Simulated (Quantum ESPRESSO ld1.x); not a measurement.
Values are calculated unless marked as measured or tabulated.
Species: Ra66+. Configuration: [Ne] 3s1 3p6 3d4 4d1 (not the ground configuration). Code: ld1.x of Quantum ESPRESSO 7.5. Model: scalar-relativistic Kohn-Sham, LDA (Slater exchange, VWN5 correlation), spin-polarised, spherical densities, point nucleus; open shells are filled with parallel spins first.

Normalised radial functions P(r) = r R(r), r in bohr:

| r | 3p up | 4d up |
|---|---|---|
| 0.001849 | 0.0508 | 0.0004 |
| 0.002608 | 0.0880 | 0.0009 |
| 0.003708 | 0.1532 | 0.0022 |
| 0.005272 | 0.2630 | 0.0056 |
| 0.007496 | 0.4409 | 0.0141 |
| 0.01066 | 0.7113 | 0.0348 |
| 0.01516 | 1.0797 | 0.0831 |
| 0.02155 | 1.4871 | 0.1892 |
| 0.03064 | 1.7418 | 0.4002 |
| 0.04357 | 1.4900 | 0.7578 |
| 0.06196 | 0.3901 | 1.2092 |
| 0.0881 | -1.3803 | 1.4467 |
| 0.1253 | -2.7292 | 0.8938 |
| 0.1781 | -2.4964 | -0.6568 |
| 0.2533 | -1.1568 | -2.0508 |
| 0.3601 | -0.2311 | -1.7634 |
| 0.512 | -0.0147 | -0.5778 |
| 0.7281 | -0.0002 | -0.0574 |

3p up: eigenvalue -8311.0 eV, 1 radial node at r = 0.0674 bohr, <r> = 0.152 bohr, 90 % of the charge inside 0.226 bohr. 4d up: eigenvalue -4112.4 eV, 1 radial node at r = 0.156 bohr, <r> = 0.286 bohr, 90 % of the charge inside 0.414 bohr.

The run behind this needed 1 s (wall time) on one thread of Intel Xeon at 2.6 GHz. The host was shared with other jobs, which can slow a run.
